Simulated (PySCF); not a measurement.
## MGa for M along the halogens

CCSD(T) with double-zeta basis sets in PySCF, for the lowest determinant that a PBE0 search found; no spin–orbit coupling. De refers to high-spin ground-configuration atoms.

| M | basis | reference, frozen orbitals | state (unpaired electrons) | Re (Å) | ωe (cm⁻¹) | De (eV) |
| --- | --- | --- | --- | --- | --- | --- |
| F | def2-SVP | RHF, 10 | singlet (closed shell) | 1.778 | 668 | 5.70 |
| Cl | cc-pVDZ-PP/cc-pV(D+d)Z | RHF, 9 | singlet (closed shell) | 2.241 | 365 | 4.39 |
| Br | x2c-SVPall | RHF, 18 | singlet (closed shell) | 2.361 | 276 | 4.07 |
| I | def2-SVP | RHF, 13 | singlet (closed shell) | 2.590 | 223 | 3.50 |
| At | def2-SVP | RHF, 13 | singlet (closed shell) | 2.688 | 197 | 3.27 |

Task: By what factor does the harmonic wavenumber vary along the series?

Result: At CCSD(T) it runs from 197 cm⁻¹ (GaAt) to 668 cm⁻¹ (GaF), a factor of 3.39.

The rows differ in basis set, which adds steps of its own.

Down a group the atoms grow and get heavier, so bonds lengthen and wavenumbers fall; this series shows no clear exception.

Correlated steps freeze the inner cores (9 to 18 orbitals); shallow outer-core shells are correlated. Correlated levels converge slowly with the basis: in double zeta they bind strong bonds too weakly, by up to about 1 eV, and carry superposition errors of some tenths. Spin–orbit coupling is left out, which matters for elements this heavy, above all for dissociation energies. Where the molecule has an RHF reference, its open-shell atoms are computed with UHF.
